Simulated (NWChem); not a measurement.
|  | SMILES | formula | geometry optimised at |
|---|---|---|---|
| A | [O]=[Ca] | CaO | B3LYP/6-31G* (spherical d) |
| B | F[SiH2]C[SiH3] | CH7FSi2 | PBE0/def2-SVP |
| C | [Si@@H](F)(C)[SiH3] | CH7FSi2 | PBE0/def2-SVP |
| D | C([SiH3])(F)[SiH3] | CH7FSi2 | PBE0/def2-SVP |

### Question
Rank by dipole moment, lowest first, as NWChem gives it at CAM-B3LYP/def2-SVP. Flexible species stand in one conformer each, which need not be the lowest.

### Answer
D (1.40 D), C (1.70 D), B (1.96 D), A (9.65 D)
